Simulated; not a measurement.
Hs, 108 electrons, occupied as [Rn] 5f14 6d6 7s2 (the NIST ground configuration). Method: scalar-relativistic Kohn-Sham, r2SCAN, spin-unpolarised, spherical densities, finite nucleus; meta-GGA in the generalised Kohn-Sham scheme; Fermi nuclear charge, rms radius 5.97 fm (estimated from 0.836 A^(1/3) + 0.57 fm); computed with a radial shooting solver on a logarithmic mesh with Libxc functionals. Some entries of the table are withheld. Estimate them.

orbital,occ.,eigenvalue (Ry),<r> (bohr)
1s,2,-12810.91,(1)
2s,2,-2564.796,0.04407
2p,6,-1975.884,0.04358
3s,2,-681.3228,0.1146
3p,6,-522.9150,0.1231
3d,10,-418.7981,0.1133
4s,2,-190.8381,0.2448
4p,6,-139.3915,0.2716
4d,10,-99.54862,0.2806
4f,14,-61.47997,0.2679
5s,2,(2),0.4892
5p,6,-30.58565,0.5609
5d,10,-16.33864,0.6371
6s,2,-7.81791,1.029
6p,6,(3),(4)
5f,14,-3.21750,0.8008
7s,2,-0.58349,2.772
6d,6,-0.38728,2.077

Answer. 
(1) 1s <r> (bohr): 0.01051
(2) 5s eigenvalue (Ry): -47.37051
(3) 6p eigenvalue (Ry): -3.55673
(4) 6p <r> (bohr): 1.297

Timing: the run behind this took 0.19 s of wall time on one thread (processor not recorded).
